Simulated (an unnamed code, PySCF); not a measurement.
Gas-phase reaction (SMILES): NN (N2H4) [hydrazine] + [H][H] (H2) -> 2 N (NH3); energy of full hydrogenation.

Structures are relaxed separately at B3LYP-D3(BJ)/def2-TZVP in the unnamed code, one conformer each, not searched for the lowest. Correlated levels leave the core frozen unless marked. No spin-orbit coupling. No relativistic terms. Basis-set limits of correlation are two-point, X^-3; Hartree-Fock from the larger set. Thermal terms are rigid-rotor harmonic-oscillator values from B3LYP-D3(BJ) frequencies (unnamed code or PySCF) at 298.15 K and 1 atm. 1 Eh = 627.5095 kcal/mol.

| species | E, CCSD(T)/CBS(def2-TZVPPD,def2-QZVPPD) (unnamed code) (Eh) | E, B3LYP-D3(BJ)/def2-TZVPD (unnamed code + dftd3) (Eh) | H - E (Eh) | G - E (Eh) |
|---|---|---|---|---|
| NN (N2H4) | -111.75736 | -111.92451 | 0.05736 | 0.03121 |
| [H][H] (H2) | -1.17452 | -1.17983 | 0.01336 | -0.00144 |
| N (NH3) | -56.50452 | -56.58902 | 0.03799 | 0.01614 |

Work out ΔE and ΔH, ΔG, ΔS and the equilibrium constant at 298.15 K at the first level, then ΔH at the second.


1. ΔE = [2×(-56.50452)] - [(-111.75736) + (-1.17452)] = -0.07716 Eh = -48.4 kcal/mol at CCSD(T)/CBS(def2-TZVPPD,def2-QZVPPD).
2. The terms H - E add up to 0.00526 Eh, so ΔH = (-0.07716 + (0.00526))×627.5095 = -45.1 kcal/mol.
3. The terms G - E add up to 0.00251 Eh, so ΔG = -46.8 kcal/mol, and ΔS = (0.00526 - (0.00251))×627509.5/298.15 = 5.8 cal/(mol K).
4. log10 K = -ΔG/(RT ln 10) = 34.3, with RT ln 10 = 1.3642 kcal/mol.
5. At B3LYP-D3(BJ)/def2-TZVPD the same steps give ΔE = -46.2 and ΔH = -42.9 kcal/mol, a shift of +2.2 from the first level.
